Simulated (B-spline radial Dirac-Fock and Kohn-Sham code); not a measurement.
**At⁷⁰⁺: scattering cross sections and density moments**

System: the At⁷⁰⁺ ion, configuration 1s2 2s2 2p6 3s2 3p3.

The run's input, task.json:

```json
{"items": [{
  "Z": 85,
  "q": 70,
  "cfg": [[1, 0, 2], [2, 0, 2], [2, 1, 6], [3, 0, 2], [3, 1, 3]],
  "A": 210,
  "rrms": 5.5391,
  "do": ["scatter"],
  "s": [0.0, 0.06, 0.07, 0.09, 0.11, 0.13, 0.16, 0.2, 0.24, 0.3, 0.37, 0.46, 0.56, 0.69, 0.85, 1.05, 1.29, 1.59, 1.96, 2.42, 2.98, 3.67, 4.52],
  "pz": [0, 0.1, 0.13, 0.18, 0.24, 0.32, 0.42, 0.56, 0.75, 1.0, 1.3, 1.8, 2.4, 3.1, 4.2, 5.6, 7.4, 9.9, 13.0, 18.0, 24.0],
  "hv_scatter": [2000, 8047.8, 17479.3, 30000, 50000, 200000, 500000, 1000000]
}]}
```

Run with: `python xray_run.py task.json out`

The computed values come from a radial atomic solver: configuration-average Dirac-Fock orbitals.

- Sum of ⟨r⟩: 1.267 bohr
- Sum of ⟨r²⟩: 0.1702 bohr²
- Sum of ⟨1/r⟩: 456.06 per bohr
- Langevin diamagnetic susceptibility: -0.135 × 10⁻⁶ cm³/mol
- Lamb shielding (α²/3)Σ⟨1/r⟩: 8095 ppm

Coherent scattering is the Thomson cross section weighted by f₀², without anomalous dispersion; incoherent scattering is Klein-Nishina weighted by S. The Lamb formula is the non-relativistic shielding expression. Electron correlation is left out. A dash stands where the photon energy is too low for the impulse approximation behind that column.

```
hν (keV)  coherent (b)  incoherent (b)  incoherent per electron (b)
       2         149.4               –                            –
  8.0478         144.6               –                            –
 17.4793         128.4               –                            –
      30         101.1               –                            –
      50         67.09           2.848                        0.190
     200         10.77           4.547                        0.303
     500         2.255           3.912                        0.261
    1000        0.6160           3.033                        0.202
```

Incoherent scattering overtakes coherent scattering between 200 and 500 keV.
